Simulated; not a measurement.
Reaction (redistribution): `[SiH3][GeH3]` + `CO[SiH2][NH][GeH3]` → `[SiH3][NH][GeH3]` + `CO[SiH2][GeH3]`

Calculated with an electronic-structure code (gas phase, PBE0-D4/def2-TZVP geometries, no zero-point term in ΔE). CCSD(T)/CBS adds triple-zeta CCSD(T) − MP2 to the extrapolated MP2 energy (def2 sets, frozen cores). DFT in def2-TZVPP. B3LYP here is the variant with VWN-RPA as its local correlation; programs differ in this. For Ge outer-core shells are correlated without core-valence functions, which leaves a few kJ/mol of doubt a bond. Scalar relativity is left out up to krypton. One conformer a species, not always the lowest.

(1) Is it downhill or uphill in electronic energy at CCSD(T)/CBS, and by how much? (An estimate is asked.)

(2) What do these levels give: PBE-D4, PBE0-D4, ωB97X-V, ωB97M-V, r2SCAN, B3LYP, HF/def2-TZVPP, MP2/def2-TZVPP, HF/def2-QZVPP, MP2/def2-QZVPP, HF/CBS(def2), CCSD/CBS(def2)? (An estimate is asked.)

Largest T1 diagnostic among the species: 0.012.

Results:

(1) The program gave: Uphill: ΔE = +7.2 kcal/mol.

(2) Computed: PBE-D4 7.2, PBE0-D4 7.4, ωB97X-V 7.2, ωB97M-V 7.4, r2SCAN 7.5, B3LYP 7.1, HF/def2-TZVPP 7.1, MP2/def2-TZVPP 7.2, HF/def2-QZVPP 7.1, MP2/def2-QZVPP 7.1, HF/CBS(def2) 7.1, CCSD/CBS(def2) 7.2 kcal/mol.

Wall-clock times of runs on species here: PBE0-D4/def2-TZVP vibrational analysis (3 runs), 26 s to 2.8 min each. They ran on 2 to 4 threads of Arm Neoverse V1 (where recorded). Some shared hosts; development build.
